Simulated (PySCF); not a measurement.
Sc2(mu-Cl)2(Cl)4 (Cl₆Sc₂), SMILES [Cl][Sc]([Cl])[Cl].[Cl][Sc]([Cl])[Cl] (of the two monomers; the molecule is their bridged dimer), neutral, multiplicity 1.

Coordinates come from a PBE-D3(BJ)/def2-SVP optimisation.

Method: PySCF with PBE-D3(BJ)/def2-SVP.

Frequencies are harmonic and unscaled.

| mode | ν (cm⁻¹) | IR (km/mol) | moving atoms (share of kinetic energy) |
|---|---|---|---|
| 1 | 17 | 0.5 | Cl 99 % |
| 2 | 41 | 0.0 | Cl 100 % |
| 3 | 61 | 0.0 | Cl 69 %, Sc 31 % |
| 4 | 62 | 13.4 | Cl 79 %, Sc 21 % |
| 5 | 71 | 0.0 | Cl 96 % |
| 6 | 74 | 0.0 | Cl 100 % |
| 7 | 87 | 0.0 | Cl 64 %, Sc 36 % |
| 8 | 93 | 2.2 | Cl 89 %, Sc 11 % |
| 9 | 107 | 1.5 | Cl 87 %, Sc 13 % |
| 10 | 149 | 0.0 | Cl 64 %, Sc 36 % |
| 11 | 237 | 0.0 | Cl 53 %, Sc 47 % |
| 12 | 267 | 86.8 | Cl 84 %, Sc 16 % |
| 13 | 279 | 0.0 | Cl 91 %, Sc 9 % |
| 14 | 322 | 71.5 | Cl 50 %, Sc 50 % |
| 15 | 415 | 261.8 | Cl 56 %, Sc 44 % |
| 16 | 441 | 0.0 | Sc 51 %, Cl 49 % |
| 17 | 471 | 0.0 | Sc 55 %, Cl 45 % |
| 18 | 478 | 236.8 | Sc 56 %, Cl 44 % |
